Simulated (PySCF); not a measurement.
An unknown gives this computed stick spectrum. Computed with PySCF 2.14.0, density-fitted response routines, TDDFT CAM-B3LYP/def2-SVPD, vertical, gas phase, core orbitals frozen in the response. Geometries: PBE0-D3(BJ)/def2-SVP, one conformer each.

```csv
state,E (eV),f,"main configurations (H = HOMO, L = LUMO)"
S1,6.91,0.014,"H→L (82%), H→L+1 (10%)"
S2,7.14,0.013,"H→L+1 (81%), H→L (11%)"
S3,7.30,0.0084,"H-1→L (53%), H→L+2 (27%)"
S4,7.32,0.0067,"H→L+2 (65%), H-1→L (23%)"
S5,7.39,0.030,"H-2→L (60%), H-2→L+1 (16%)"
S6,7.47,0.011,"H→L+3 (59%), H-2→L+1 (11%)"
S7,7.48,0.0060,"H-1→L+1 (68%), H-1→L (9%), H-3→L+1 (8%)"
S8,7.56,0.010,"H-2→L+1 (34%), H-1→L+2 (15%), H→L+3 (13%)"
S9,7.74,0.020,"H-2→L+2 (58%), H-4→L+2 (10%), H-1→L+2 (8%)"
S10,7.81,0.014,"H-1→L+2 (50%), H-2→L+2 (10%)"
```

**Question.** Which structure fits? All have the formula C4H12BP.
A. `CB(P)C(C)C`
B. `CC(C)(C)BP`
C. `B(CCC)(P)C`
D. `[PH3+][BH2-]C1CCC1`

**Answer.** D. Its S1, at 6.91 eV, is the highest among the candidates; the nearest of the others has S1 at 5.18 eV. S1 is HOMO→LUMO (82%), HOMO→LUMO+1 (10%). Löwdin shares by element: HOMO carbon 48% or more, boron 18% (atoms not listed hold the other 34%); LUMO hydrogen 29% or more, phosphorus 28%, boron 16% (atoms not listed hold the other 27%). At the same level the other candidates give, for their lowest levels:
- `CC(C)(C)BP`: 4.95 eV (f 0.077); 5.70 eV (f 0.011); 6.42 eV (f 0.079); 6.56 eV (f 0.044); 6.78 eV (f 0.076); T1 3.83 eV; HOMO -8.49, LUMO -0.21 eV
- `CB(P)C(C)C`: 5.14 eV (f 0.052); 6.08 eV (f 0.031); 6.42 eV (f 0.056); 6.62 eV (f 0.029); 6.63 eV (f 0.059); T1 4.19 eV; HOMO -8.31, LUMO 0.25 eV
- `CCCB(C)P`: 5.18 eV (f 0.072); 6.33 eV (f 0.017); 6.38 eV (f 0.049); 6.57 eV (f 0.079); 6.71 eV (f 0.025); T1 4.22 eV; HOMO -8.31, LUMO 0.25 eV

Shape of the structure used: `[PH3+:1][BH2-:2][CH:3]1[CH2:4][CH2:5][CH2:6]1`: P1–B2–C3–C4 -70°.
Triplets come from the Tamm–Dancoff approximation.

Time and hardware: 4 timed runs behind this (TDDFT CAM-B3LYP/def2-SVPD; inputs of 18 atoms) needed 1.9 to 9 min of wall time each, on one thread of Arm Neoverse N1 or Arm Neoverse V1. The hosts were shared with other jobs.
